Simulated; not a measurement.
Results of a calculation; reference values are marked as such.
The aluminium ion Al4+, configuration [He] 2p5 3s2 (not the ground configuration). Level of theory: scalar-relativistic Kohn-Sham, B86b exchange with PBE correlation, spin-polarised, spherical densities, point nucleus; open shells are filled with parallel spins first (a radial shooting solver on a logarithmic mesh with Libxc functionals).

Local quantities along the radius. ELF = 1/(1 + alpha^2) is the electron localisation function; alpha = (tau - tau_W)/tau_unif compares the Pauli kinetic energy density with that of the uniform gas (summed over spins); 4 pi r^2 rho is in e/bohr; r v_xc is r times the local exchange-correlation potential of spin up (hartree bohr). tau is taken from the large components.

r (bohr)    ELF      alpha  4 pi r^2 rho   r v_xc
0.006078  1.000   0.009877        0.5422  -0.1014
0.007665  1.000    0.01038        0.8257  -0.1168
0.009666  1.000    0.01109         1.244  -0.1357
0.01209   1.000    0.01204         1.824  -0.1578
0.01525   1.000    0.01342         2.668  -0.1851
0.01923   1.000    0.01541         3.819  -0.2173
0.02426   1.000    0.01837         5.324  -0.2545
0.03035   0.999    0.02273         7.109  -0.2950
0.03827   0.999    0.02998         9.210  -0.3407
0.04826   0.998    0.04244         11.34  -0.3881
0.06038   0.996    0.06441         13.05  -0.4325
0.07614   0.988     0.1096         14.03  -0.4729
0.09603   0.958     0.2083         13.82  -0.5027
0.1201    0.848     0.4234         12.50  -0.5193
0.1515    0.556     0.8929         10.53  -0.5263
0.1911    0.296      1.542         8.914  -0.5282
0.241     0.264      1.671         8.445  -0.5596
0.3015    0.406      1.210         8.985  -0.6552
0.3802    0.592     0.8307         9.512  -0.7486
0.4794    0.664     0.7113         8.759  -0.7903
0.5998    0.586     0.8409         6.560  -0.7619
0.7564    0.273      1.631         3.835  -0.6720
0.954     0.063      3.852         2.107  -0.5819
1.193     0.128      2.607         1.708  -0.5737
1.505     0.783     0.5260         1.674  -0.7010
1.898     0.991    0.09663         1.182  -0.6485
2.394     1.000    0.02162        0.4935  -0.5079
2.995     1.000   0.005904        0.1183  -0.4123
3.777     1.000   0.001710       0.01303  -0.2707
4.763     1.000  0.0005307     0.0005804  -0.1349

On this mesh the ELF has minima near r = 0.21, 1.1 bohr, which separate the shells, and maxima near 0.48 (0.66).

The calculation behind this took 0.12 s of wall time on one thread of Arm Neoverse N1. The host was shared with other jobs.
